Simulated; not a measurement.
Consider the formal exchange of groups at the Si–O bond: `O[Si](F)([SiH3])S` + CH₄ → `C[Si](F)([SiH3])S` + H₂O.

Computed with an electronic-structure code on PBE0-D4/def2-TZVP structures; ΔE is electronic, products minus reactants. CCSD(T)/CBS adds triple-zeta CCSD(T) − MP2 to the extrapolated MP2 energy (def2 sets, frozen cores). This one scheme is used for every species. DFT in def2-TZVPP. B3LYP here is the variant with VWN-RPA as its local correlation; programs differ in this. One conformer a species, not always the lowest.

```json
{"level": "PBE", "ΔE (kJ/mol)": "101.8"}
{"level": "B3LYP", "ΔE (kJ/mol)": "115.1"}
{"level": "CCSD/def2-TZVPP", "ΔE (kJ/mol)": "108.9"}
{"level": "CCSD/CBS(def2)", "ΔE (kJ/mol)": "106.4"}
```

Q: What does CCSD(T)/CBS give? (An estimate is asked.)

A: The calculation gave: +104.4 kJ/mol. The listed levels differ from it by -2.6, 10.7, 4.5, 2.0 kJ/mol.

Largest T1 diagnostic among the species: 0.013.

In def2-TZVPP, CCSD(T) changes the Hartree–Fock value by −18.0 kJ/mol (the triples alone add −1.9 kJ/mol) and MP2 changes it by −17.7 kJ/mol. The D4 term adds −4.3 kJ/mol with B3LYP and −2.6 kJ/mol with PBE0; it sums over pairs of atoms, weighted by their polarisabilities, and B3LYP, whose exchange is more repulsive, gets the larger term.

CCSD(T)/CBS has its own doubt, a few kJ/mol and more with outer-core shells, so smaller differences from it don't rank the levels.

Wall-clock times of runs on species here (3 to 12 atoms): PBE0-D4/def2-TZVP vibrational analysis (2 runs), 0.8 to 1.7 s each on 2 threads; CCSD(T)/def2-TZVPP single point (4 runs), 0.3 s to 3.6 min each on 2 to 4 threads. The processor was Arm Neoverse V2 (where recorded). Some hosts were shared, so the times are rough. The program was a development build.
